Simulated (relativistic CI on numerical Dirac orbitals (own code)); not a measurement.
## Calculated levels, Rn LXIII

Calculated at this level of theory: Dirac-Coulomb-Breit CI, KLI orbitals optimised for each configuration, QED by a radiative potential, unscaled Slater integrals (own radial code, finite nucleus).

Configuration list (outside the closed core [Ne]): 3s2 3p6 3d6, 3s2 3p5 3d7, 3s2 3p4 3d8, 3s 3p6 3d7, 3p6 3d8, 3s 3p5 3d8, 3s2 3p6 3d5 4s, 3s2 3p6 3d5 4p, 3s2 3p4 3d7 4s, 3s2 3p6 3d5 4d, 3s2 3p4 3d7 4p, 3s2 3p5 3d6 4s, 3s2 3p6 3d5 4f, 3s2 3p4 3d7 4d, 3s 3p5 3d7 4s, 3s2 3p5 3d6 4p, 3s2 3p5 3d6 4d, 3s2 3p6 3d4 4s2, 3s 3p6 3d6 4s, 3p6 3d7 4s, 3s2 3p6 3d5 5s, 3p6 3d7 4p, 3p6 3d7 4d, 3s 3p6 3d5 4s2. Levels of other configurations are missing.

| No. | Configuration | Term | J | E (10³ cm⁻¹) | % | Landé g | Lifetime (s) | jj configuration (%) |
| --- | --- | --- | --- | --- | --- | --- | --- | --- |
| 41 | 3s2 3p6 3d6 | 3P | 0 | 4700.1 | 62 |  | 8.47e-09 | 3d5/2^6 (99) |
| 42 | 3s2 3p5 3d7 | 3F° | 4 | 4733.8 | 41 | 1.202 | 3.46e-13 | 3p3/2^3 3d5/2^3 (98) |
| 43 | 3s2 3p5 3d7 | 3D° | 3 | 4741.1 | 50 | 1.205 | 1.00e-12 | 3p3/2^3 3d5/2^3 (98) |
| 44 | 3s2 3p5 3d7 | 3D° | 3 | 4857.5 | 40 | 1.263 | 2.57e-13 | 3p3/2^3 3d5/2^3 (97) |
| 45 | 3s2 3p5 3d7 | 1P° | 1 | 4867.9 | 29 | 1.191 | 5.72e-13 | 3p3/2^3 3d5/2^3 (98) |
| 46 | 3s2 3p5 3d7 | 3P° | 1 | 4987.1 | 34 | 1.168 | 2.58e-13 | 3p3/2^3 3d5/2^3 (95) |
| 47 | 3s2 3p5 3d7 | 5G° | 5 | 5443.3 | 61 | 1.229 | 5.36e-12 | 3p3/2^3 3d3/2^3 3d5/2^4 (99) |
| 48 | 3s2 3p5 3d7 | 3H° | 6 | 5491.7 | 40 | 1.164 | 5.81e-12 | 3p3/2^3 3d3/2^3 3d5/2^4 (98) |
| 49 | 3s2 3p5 3d7 | 5F° | 4 | 5537.9 | 30 | 1.229 | 2.38e-12 | 3p3/2^3 3d3/2^3 3d5/2^4 (99) |
| 50 | 3s2 3p5 3d7 | 5D° | 3 | 5581.3 | 20 | 1.148 | 2.21e-12 | 3p3/2^3 3d3/2^3 3d5/2^4 (99) |
| 51 | 3s2 3p5 3d7 | 3D° | 2 | 5581.8 | 39 | 1.272 | 1.58e-12 | 3p3/2^3 3d3/2^3 3d5/2^4 (99) |
| 52 | 3s2 3p5 3d7 | 5D° | 4 | 5611.7 | 42 | 1.246 | 2.05e-12 | 3p3/2^3 3d3/2^3 3d5/2^4 (99) |
| 53 | 3s2 3p5 3d7 | 3P° | 1 | 5618.2 | 57 | 1.526 | 1.54e-12 | 3p3/2^3 3d3/2^3 3d5/2^4 (99) |
| 54 | 3s2 3p5 3d7 | 3I° | 7 | 5632.8 | 100 | 1.126 | 6.65e-12 | 3p3/2^3 3d3/2^3 3d5/2^4 (100) |
| 55 | 3s2 3p5 3d7 | 5S° | 2 | 5666.8 | 25 | 1.277 | 1.77e-12 | 3p3/2^3 3d3/2^3 3d5/2^4 (99) |
| 56 | 3s2 3p5 3d7 | 3F° | 4 | 5697.7 | 31 | 1.167 | 6.64e-13 | 3p3/2^3 3d3/2^3 3d5/2^4 (98) |
| 57 | 3s2 3p5 3d7 | 3H° | 5 | 5705.0 | 43 | 1.123 | 7.70e-13 | 3p3/2^3 3d3/2^3 3d5/2^4 (99) |
| 58 | 3s2 3p5 3d7 | 5D° | 3 | 5728.7 | 23 | 1.344 | 4.94e-13 | 3p3/2^3 3d3/2^3 3d5/2^4 (98) |
| 59 | 3s2 3p5 3d7 | 3D° | 3 | 5737.8 | 37 | 1.106 | 1.33e-12 | 3p3/2^3 3d3/2^3 3d5/2^4 (98) |
| 60 | 3s2 3p5 3d7 | 3G° | 5 | 5751.6 | 48 | 1.099 | 1.59e-12 | 3p3/2^3 3d3/2^3 3d5/2^4 (99) |
| 61 | 3s2 3p5 3d7 | 1G° | 4 | 5762.1 | 45 | 1.069 | 1.72e-12 | 3p3/2^3 3d3/2^3 3d5/2^4 (98) |
| 62 | 3s2 3p5 3d7 | 3H° | 6 | 5784.1 | 63 | 1.100 | 5.35e-13 | 3p3/2^3 3d3/2^3 3d5/2^4 (99) |
| 63 | 3s2 3p5 3d7 | 3F° | 2 | 5823.0 | 39 | 0.981 | 4.63e-13 | 3p3/2^3 3d3/2^3 3d5/2^4 (98) |
| 64 | 3s2 3p5 3d7 | 3D° | 1 | 5837.0 | 52 | 0.743 | 4.80e-13 | 3p3/2^3 3d3/2^3 3d5/2^4 (97) |
| 65 | 3s2 3p5 3d7 | 3D° | 2 | 5916.5 | 46 | 1.079 | 8.86e-13 | 3p3/2^3 3d3/2^3 3d5/2^4 (98) |
| 66 | 3s2 3p5 3d7 | 3P° | 0 | 5929.5 | 53 |  | 2.77e-13 | 3p3/2^3 3d3/2^3 3d5/2^4 (96) |
| 67 | 3s2 3p5 3d7 | 3G° | 3 | 5951.7 | 28 | 1.101 | 3.77e-13 | 3p3/2^3 3d3/2^3 3d5/2^4 (97) |
| 68 | 3s2 3p5 3d7 | 5D° | 2 | 5958.1 | 26 | 1.324 | 2.94e-13 | 3p3/2^3 3d3/2^3 3d5/2^4 (97) |
| 69 | 3s2 3p5 3d7 | 3F° | 3 | 5984.7 | 36 | 1.145 | 2.92e-13 | 3p3/2^3 3d3/2^3 3d5/2^4 (97) |
| 70 | 3s2 3p5 3d7 | 3G° | 5 | 6008.8 | 44 | 1.091 | 2.64e-13 | 3p3/2^3 3d3/2^3 3d5/2^4 (98) |

Energies count from the lowest computed level; ° marks odd parity; lifetimes are radiative, by E1, M1, E2, M2 decay to levels of this space only. Filled j subshells are mostly left out of the jj labels.

The mean weight of the leading LS term, summed over parents, in these 30 levels is 43 %, and that of the leading jj configuration (from the same eigenvectors) 98 %, so jj coupling describes them better and the LS labels are nominal.

At this charge energies of transitions that change n are usually good to better than 1 %, and those within a shell (Δn = 0) to a few per cent.

LS names give the leading component of a level, which can be under half, so a name can repeat, a term be missing and a line seem to break the LS rules.

Run time: the run behind this needed 19 s on one thread (processor not recorded).
